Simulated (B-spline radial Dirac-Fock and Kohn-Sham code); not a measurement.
**Np: scattering cross sections and density moments**

System: neutral neptunium, configuration [Rn] 5f4 6d1 7s2.

The computed values come from a radial B-spline solver: configuration-average Dirac-Fock orbitals.

| Item | Value |
| --- | --- |
| Sum of ⟨r⟩ | 59.20 bohr |
| Sum of ⟨r²⟩ | 107.1 bohr² |
| Sum of ⟨1/r⟩ | 802.05 per bohr |
| Langevin diamagnetic susceptibility | -84.8 × 10⁻⁶ cm³/mol |
| Lamb shielding (α²/3)Σ⟨1/r⟩ | 14240 ppm |

Coherent scattering is the Thomson cross section weighted by f₀², without anomalous dispersion; incoherent scattering is Klein-Nishina weighted by S. The Lamb formula is the non-relativistic shielding expression. Electron correlation is left out.

| hν (keV) | coherent (b) | incoherent (b) | incoherent per electron (b) |
| --- | --- | --- | --- |
| 1 | 5485 | 1.734 | 0.0186 |
| 2 | 4975 | 4.155 | 0.0447 |
| 5 | 3577 | 10.29 | 0.111 |
| 8.0478 | 2643 | 15.01 | 0.161 |
| 10 | 2224 | 17.53 | 0.188 |
| 17.4793 | 1279 | 24.70 | 0.266 |
| 20 | 1091 | 26.40 | 0.284 |
| 30 | 643.3 | 31.21 | 0.336 |
| 50 | 312.1 | 36.09 | 0.388 |
| 100 | 102.5 | 38.01 | 0.409 |
| 200 | 30.73 | 34.64 | 0.373 |
| 500 | 5.720 | 26.11 | 0.281 |
| 1000 | 1.514 | 19.40 | 0.209 |

Incoherent scattering overtakes coherent scattering between 100 and 200 keV.
